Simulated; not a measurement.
Isolated molecules relaxed with PBE0-D4/def2-TZVP; ΔE leaves out vibrations. CBS: MP2 limit from def2 TZ/QZ plus the TZ coupled-cluster correction, frozen cores. This one scheme is used for every species. DFT in def2-TZVPP. For Ge outer-core shells are correlated without core-valence functions, which leaves a few kJ/mol of doubt a bond. Scalar relativity is left out up to krypton. One conformer a species, not always the lowest.

Reaction (substitution at a C–Ge bond): `S[CH2][GeH2][Cl]` + NH₃ → `NCS` + `[Cl][GeH3]`

| level | ΔE (kcal/mol) |
| --- | --- |
| revPBE-D4 | 16.2 |
| SCS-MP2/def2-QZVPP | 18.0 |

Problem. What does CCSD(T)/CBS give? (An estimate is asked.)

Solution. The program gave: +18.4 kcal/mol. The listed levels differ from it by -2.2, -0.4 kcal/mol.

Problem. What do rigid-rotor, harmonic-oscillator terms from PBE0-D4/def2-TZVP frequencies (298.15 K, 1 bar) make of the CCSD(T)/CBS value? (An estimate is asked.)

Solution. The calculation gave: ΔZPE = -0.1 kcal/mol, ΔH = +17.6 kcal/mol, ΔS = 7 J/(mol·K), ΔG = +17.1 kcal/mol.

Largest T1 diagnostic among the species: 0.010.

In def2-TZVPP, CCSD(T) changes the Hartree–Fock value by +4.7 kcal/mol (the triples alone add +0.6 kcal/mol) and MP2 changes it by +6.6 kcal/mol. The D4 term adds +2.0 kcal/mol with B3LYP and +1.1 kcal/mol with PBE0; it sums over pairs of atoms, weighted by their polarisabilities, and B3LYP, whose exchange is more repulsive, gets the larger term.

B3LYP here is the variant with VWN-RPA as its local correlation; programs differ in this.

CCSD(T)/CBS has its own doubt, a few kJ/mol and more with outer-core shells, so smaller differences from it don't rank the levels.

Wall-clock times of runs on species here (4 to 9 atoms): revPBE-D4/def2-TZVPP single point (4 runs), 0.56 to 1.8 s each; PBE0-D4/def2-TZVPP single point (4 runs), 0.46 to 3.2 s each; MP2/def2-QZVPP single point (3 runs), 6 to 19 s each; PBE0-D4/def2-TZVP vibrational analysis (4 runs), 7.5 to 79 s each. They ran on 2 to 4 threads of various AMD EPYC, Arm Neoverse and Intel Xeon processors (where recorded). Some hosts were shared, and the program was a development build.
